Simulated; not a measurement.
The gradient vanishes at this geometry of [HfBr3]+ (point group C3v).

```xyz
4

Hf    -0.3258     0.1715     0.4687
Br    -1.5058    -1.5790    -0.7211
Br     0.0202     2.0704    -0.9966
Br     1.8114    -0.6628     1.2490
```
Charge +1, spin multiplicity 1.

Task: Is this stationary point a minimum or a saddle point for B3LYP (VWN5)-D3(BJ)/def2-TZVP with def2 ECPs, restricted as run? Give the evidence from the Hessian.

Result: Minimum. Harmonic wavenumbers (cm⁻¹): 59, 73, 73, 270, 299, 299. The finite-difference Hessian keeps the D3 coordination weights fixed. Spin–orbit coupling is left out, which matters for heavy atoms.
